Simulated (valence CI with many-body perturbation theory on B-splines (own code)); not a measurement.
E1 line list for Cf85+

Computed by valence CI with perturbative core correlation (CI+MBPT): three valence electrons over a frozen Dirac-Fock core [Ne], a basis of 11 s, 11 p, 10 d, 8 f, 5 g, 2 h functions for each j, with the one-electron correlation potential Σ1, the two-electron term Σ2, the three-electron term Σ3, Breit, model QED; selected CI, second order for the rest, scaled by the run's own slope (own B-spline code, finite nucleus).

No measured spectrum was set against this ion. As an estimate, large intervals hold to a few tenths of a per cent, small ones and those within an open d or f shell to about a per cent.

Lines 101 to 150 of 585 in falling wavelength, among levels below 6818.8 eV, chosen from the strongest by gf and those to the six lowest levels. Wavelengths and rates use the calculated energies. Electric multipoles are in the length gauge, E1 and E2 with the static RPA response of the core. Weak lines are less certain than strong ones. Lines between different terms over intervals too small for the method are left out, as are lines whose strength nearly cancels. The highest levels of a list are the least certain.

Levels are named by their leading jj configuration (3d3/2^4 stands for four electrons in 3d with j = 3/2), which in mixed levels can hold well under half, so a name can repeat and another be missing. Letters in brackets count levels of one name in rising energy.

| λ vac (nm) | Upper | Lower | A (s⁻¹) | S (a.u.) with core polarisation | S without |
| --- | --- | --- | --- | --- | --- |
| 2.047 | (3p3/2 3d5/2^2) J=5/2 [a] | (3p3/2^2 3d5/2) J=7/2 | 5.01e+11 | 1.27e-02 | 1.28e-02 |
| 2.041 | (3d3/2^2 3d5/2) J=5/2 [a] | (3p3/2 3d3/2^2) J=3/2 [a] | 6.85e+11 | 1.72e-02 | 1.74e-02 |
| 2.040 | (3p1/2 3d3/2 3d5/2) J=5/2 [a] | (3p1/2 3p3/2 3d3/2) J=3/2 [a] | 6.08e+11 | 1.53e-02 | 1.54e-02 |
| 2.040 | (3s 3d5/2^2) J=3/2 | (3s 3p3/2 3d5/2) J=1/2 | 6.37e+11 | 1.07e-02 | 1.08e-02 |
| 2.039 | (3d3/2^2 3d5/2) J=9/2 | (3p3/2 3d3/2^2) J=7/2 | 1.19e+12 | 4.97e-02 | 5.01e-02 |
| 2.039 | (3p3/2 3d5/2^2) J=7/2 [a] | (3p3/2^2 3d5/2) J=9/2 | 2.95e+11 | 9.87e-03 | 9.96e-03 |
| 2.038 | (3p1/2 3p3/2 3d5/2) J=1/2 | (3p1/2 3p3/2^2) J=1/2 | 9.15e+11 | 7.65e-03 | 7.72e-03 |
| 2.038 | (3p3/2 3d5/2^2) J=7/2 [a] | (3p3/2^2 3d5/2) J=7/2 | 3.64e+11 | 1.22e-02 | 1.23e-02 |
| 2.036 | (3s 3p3/2 3d5/2) J=1/2 | (3s 3p3/2^2) J=1/2 | 1.36e+12 | 1.13e-02 | 1.15e-02 |
| 2.034 | (3p1/2 3d5/2^2) J=3/2 | (3p1/2 3p3/2 3d5/2) J=5/2 [b] | 3.80e+11 | 6.31e-03 | 6.37e-03 |
| 2.034 | (3s 3d5/2^2) J=7/2 | (3s 3p3/2 3d5/2) J=7/2 [b] | 6.52e+11 | 2.17e-02 | 2.19e-02 |
| 2.034 | (3p1/2 3d5/2^2) J=9/2 | (3p1/2 3p3/2 3d5/2) J=7/2 [b] | 7.99e+11 | 3.32e-02 | 3.35e-02 |
| 2.032 | (3p3/2 3d3/2 3d5/2) J=5/2 [d] | (3p3/2^2 3d3/2) J=3/2 [b] | 1.26e+12 | 3.13e-02 | 3.16e-02 |
| 2.031 | (3d5/2^3) J=5/2 | (3p3/2 3d5/2^2) J=7/2 [b] | 5.49e+11 | 1.36e-02 | 1.37e-02 |
| 2.029 | (3d3/2 3d5/2^2) J=7/2 [b] | (3p3/2 3d3/2 3d5/2) J=5/2 [c] | 3.29e+11 | 1.08e-02 | 1.09e-02 |
| 2.028 | (3d3/2^2 3d5/2) J=7/2 | (3p3/2 3d3/2^2) J=7/2 | 2.90e+11 | 9.56e-03 | 9.64e-03 |
| 2.028 | (3p1/2 3d3/2 3d5/2) J=9/2 | (3p1/2 3p3/2 3d3/2) J=7/2 | 1.01e+12 | 4.17e-02 | 4.21e-02 |
| 2.028 | (3d3/2^2 3d5/2) J=7/2 | (3p3/2 3d3/2^2) J=5/2 | 9.33e+11 | 3.07e-02 | 3.10e-02 |
| 2.025 | (3p3/2 3d5/2^2) J=9/2 | (3p3/2^2 3d5/2) J=9/2 | 1.27e+12 | 5.20e-02 | 5.25e-02 |
| 2.025 | (3p1/2 3d3/2 3d5/2) J=3/2 [a] | (3p1/2 3p3/2 3d3/2) J=1/2 [a] | 3.99e+11 | 6.53e-03 | 6.59e-03 |
| 2.023 | (3p3/2 3d5/2^2) J=9/2 | (3p3/2^2 3d5/2) J=7/2 | 7.81e+11 | 3.19e-02 | 3.22e-02 |
| 2.023 | (3d5/2^3) J=9/2 | (3p3/2 3d5/2^2) J=9/2 | 1.48e+12 | 6.04e-02 | 6.09e-02 |
| 2.022 | (3s 3p3/2 3d5/2) J=5/2 [a] | (3s 3p3/2^2) J=5/2 | 9.37e+11 | 2.29e-02 | 2.32e-02 |
| 2.020 | (3p3/2 3d3/2 3d5/2) J=7/2 [c] | (3p3/2^2 3d3/2) J=5/2 | 1.81e+12 | 5.88e-02 | 5.93e-02 |
| 2.020 | (3d3/2^2 3d5/2) J=1/2 | (3p3/2 3d3/2^2) J=1/2 | 9.80e+11 | 7.97e-03 | 8.04e-03 |
| 2.020 | (3d3/2^2 3d5/2) J=5/2 [b] | (3p3/2 3d3/2^2) J=3/2 [b] | 1.18e+12 | 2.89e-02 | 2.92e-02 |
| 2.019 | (3p3/2^2 3d5/2) J=3/2 | (3p3/2^3) J=3/2 | 1.71e+12 | 2.78e-02 | 2.80e-02 |
| 2.019 | (3d3/2 3d5/2^2) J=5/2 [b] | (3p3/2 3d3/2 3d5/2) J=5/2 [c] | 4.51e+11 | 1.10e-02 | 1.11e-02 |
| 2.017 | (3s 3p1/2 3d5/2) J=5/2 [b] | (3s 3p1/2 3p3/2) J=3/2 [b] | 7.05e+11 | 1.71e-02 | 1.73e-02 |
| 2.016 | (3d5/2^3) J=3/2 | (3p3/2 3d5/2^2) J=1/2 | 9.27e+11 | 1.50e-02 | 1.51e-02 |
| 2.015 | (3s 3d3/2 3d5/2) J=7/2 [a] | (3s 3p3/2 3d3/2) J=5/2 [b] | 1.34e+12 | 4.33e-02 | 4.37e-02 |
| 2.015 | (3p3/2 3d3/2 3d5/2) J=5/2 [c] | (3p3/2^2 3d3/2) J=5/2 | 9.16e+11 | 2.22e-02 | 2.24e-02 |
| 2.014 | (3p3/2 3d5/2^2) J=5/2 [b] | (3p3/2^2 3d5/2) J=5/2 [a] | 1.20e+12 | 2.92e-02 | 2.94e-02 |
| 2.014 | (3d3/2 3d5/2^2) J=3/2 [b] | (3p3/2 3d3/2 3d5/2) J=1/2 [b] | 7.41e+11 | 1.20e-02 | 1.21e-02 |
| 2.013 | (3d3/2 3d5/2^2) J=5/2 [b] | (3p3/2 3d3/2 3d5/2) J=7/2 [c] | 4.26e+11 | 1.03e-02 | 1.04e-02 |
| 2.013 | (3p3/2 3d5/2^2) J=3/2 [a] | (3p3/2^2 3d5/2) J=5/2 [a] | 1.25e+12 | 2.01e-02 | 2.03e-02 |
| 2.013 | (3p3/2 3d5/2^2) J=1/2 | (3p3/2^2 3d5/2) J=1/2 | 2.34e+12 | 1.89e-02 | 1.90e-02 |
| 2.011 | (3s 3d3/2 3d5/2) J=3/2 [b] | (3s 3p3/2 3d3/2) J=3/2 [b] | 5.83e+11 | 9.36e-03 | 9.45e-03 |
| 2.011 | (3p1/2 3p3/2 3d5/2) J=3/2 [b] | (3p1/2 3p3/2^2) J=1/2 | 6.46e+11 | 1.04e-02 | 1.05e-02 |
| 2.011 | (3p3/2 3d3/2 3d5/2) J=1/2 [b] | (3p3/2^2 3d3/2) J=3/2 [b] | 1.42e+12 | 1.14e-02 | 1.15e-02 |
| 2.010 | (3p1/2 3d3/2 3d5/2) J=7/2 [a] | (3p1/2 3p3/2 3d3/2) J=5/2 [a] | 7.48e+11 | 2.40e-02 | 2.42e-02 |
| 2.010 | (3d3/2^2 3d5/2) J=3/2 | (3p3/2 3d3/2^2) J=3/2 [a] | 6.79e+11 | 1.09e-02 | 1.10e-02 |
| 2.009 | (3s 3d5/2^2) J=1/2 | (3s 3p3/2 3d5/2) J=3/2 [b] | 1.62e+12 | 1.29e-02 | 1.31e-02 |
| 2.009 | (3p1/2 3d3/2 3d5/2) J=3/2 [a] | (3p1/2 3p3/2 3d3/2) J=3/2 [a] | 6.95e+11 | 1.11e-02 | 1.12e-02 |
| 2.008 | (3p3/2 3d5/2^2) J=3/2 [b] | (3p3/2^2 3d5/2) J=5/2 [b] | 1.05e+12 | 1.68e-02 | 1.70e-02 |
| 2.008 | (3p1/2 3d3/2 3d5/2) J=1/2 | (3p1/2 3p3/2 3d3/2) J=1/2 [a] | 1.04e+12 | 8.30e-03 | 8.38e-03 |
| 2.006 | (3s 3p3/2 3d5/2) J=5/2 [b] | (3s 3p3/2^2) J=3/2 | 2.05e+12 | 4.90e-02 | 4.95e-02 |
| 2.005 | (3p1/2 3p3/2 3d5/2) J=5/2 [a] | (3s 3p3/2 3d3/2) J=5/2 [a] | 6.13e+11 | 1.46e-02 | 1.48e-02 |
| 2.003 | (3s 3p1/2 3d5/2) J=3/2 | (3s 3p1/2 3p3/2) J=3/2 [b] | 2.30e+11 | 3.65e-03 | 3.68e-03 |
| 2.002 | (3p3/2 3d3/2 3d5/2) J=9/2 [b] | (3p3/2^2 3d3/2) J=7/2 | 2.10e+12 | 8.30e-02 | 8.38e-02 |

Cost: the calculation behind this took 63 s (wall time) on one thread of Arm Neoverse V1. The host was shared with other jobs.
